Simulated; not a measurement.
Reactions of C₂H₈SiTe, SMILES `CC[SiH2][TeH]`.

Gas-phase electronic energies from the program, PBE0-D4/def2-TZVP geometries. CCSD(T)/CBS adds triple-zeta CCSD(T) − MP2 to the extrapolated MP2 energy (def2 sets, frozen cores). This one scheme is used for every species. DFT in def2-TZVPP. B3LYP here is the variant with VWN-RPA as its local correlation; programs differ in this. Elements past krypton have def2 core potentials. For Br, In, Te outer-core shells are correlated without core-valence functions, which leaves a few kJ/mol of doubt a bond. Scalar relativity is left out up to krypton. One conformer a species, not always the lowest.

```json
{"reaction": "`CC[SiH2][TeH]` + `O=C([SiH3])S` → `O=C(S)[TeH]` + `CC[SiH2][SiH3]`", "B3LYP-D4 (eV)": "0.63", "PBE0-D4 (eV)": "0.63", "CCSD(T)/CBS(def2) (eV)": "0.71"}
{"reaction": "`CC[SiH2][TeH]` + `OC(O)F` → `OC(F)[TeH]` + `CC[SiH2]O`", "B3LYP-D4 (eV)": "-0.11", "PBE0-D4 (eV)": "0.08", "CCSD(T)/CBS(def2) (eV)": "-0.06"}
{"reaction": "`CC[SiH2][TeH]` → `CC[Te][SiH3]`", "B3LYP-D4 (eV)": "0.35", "PBE0-D4 (eV)": "0.39", "CCSD(T)/CBS(def2) (eV)": "0.33"}
{"reaction": "`CC[SiH2][TeH]` → `CC[SiH]` + H₂Te", "B3LYP-D4 (eV)": "3.04", "PBE0-D4 (eV)": "3.25", "CCSD(T)/CBS(def2) (eV)": "3.15"}
{"reaction": "`CC[SiH2][TeH]` + NH₃ → `N[SiH2][TeH]` + `CC`", "B3LYP-D4 (eV)": "-0.59", "PBE0-D4 (eV)": "-0.53", "CCSD(T)/CBS(def2) (eV)": "-0.54"}
{"reaction": "`CC[SiH2][TeH]` + H₂ → `[SiH3][TeH]` + `CC`", "B3LYP-D4 (eV)": "-0.25", "PBE0-D4 (eV)": "-0.23", "CCSD(T)/CBS(def2) (eV)": "-0.21"}
{"reaction": "`CC[SiH2][TeH]` + H₂ → H₂Te + `CC[SiH3]`", "B3LYP-D4 (eV)": "0.45", "PBE0-D4 (eV)": "0.51", "CCSD(T)/CBS(def2) (eV)": "0.52"}
{"reaction": "`CC[SiH2][TeH]` + `CC(C)C(C)C` → `C[SiH2][TeH]` + `CCC(C)C(C)C`", "B3LYP-D4 (eV)": "-0.04", "PBE0-D4 (eV)": "-0.05", "CCSD(T)/CBS(def2) (eV)": "-0.06"}
{"reaction": "`CC[SiH2][TeH]` + H–F → `F[SiH2][TeH]` + `CC`", "B3LYP-D4 (eV)": "-1.43", "PBE0-D4 (eV)": "-1.29", "CCSD(T)/CBS(def2) (eV)": "-1.34"}
{"reaction": "`CC[SiH2][TeH]` + `[CH3][In]([NH2])[Br]` → `[CH3][In]([NH2])[TeH]` + `CC[SiH2]Br`", "B3LYP-D4 (eV)": "-0.14", "PBE0-D4 (eV)": "-0.13", "CCSD(T)/CBS(def2) (eV)": "-0.18"}
```

Largest T1 diagnostic: 0.017, for `O=C([SiH3])S`.

Wall-clock times of runs on species here (2 to 23 atoms): PBE0-D4/def2-TZVPP single point (24 runs), 0.05 to 12 s each on 2 to 4 threads, plus one NVIDIA H100 GPU for 2 of the runs; PBE0-D4/def2-TZVP vibrational analysis (21 runs), 0.15 s to 5.2 min each on 2 to 4 threads, plus one NVIDIA H100 GPU for one of the runs. They ran on various AMD EPYC, Arm Neoverse and Intel Xeon processors (where recorded). Some hosts and some GPUs were shared with other jobs. The program was a development build.
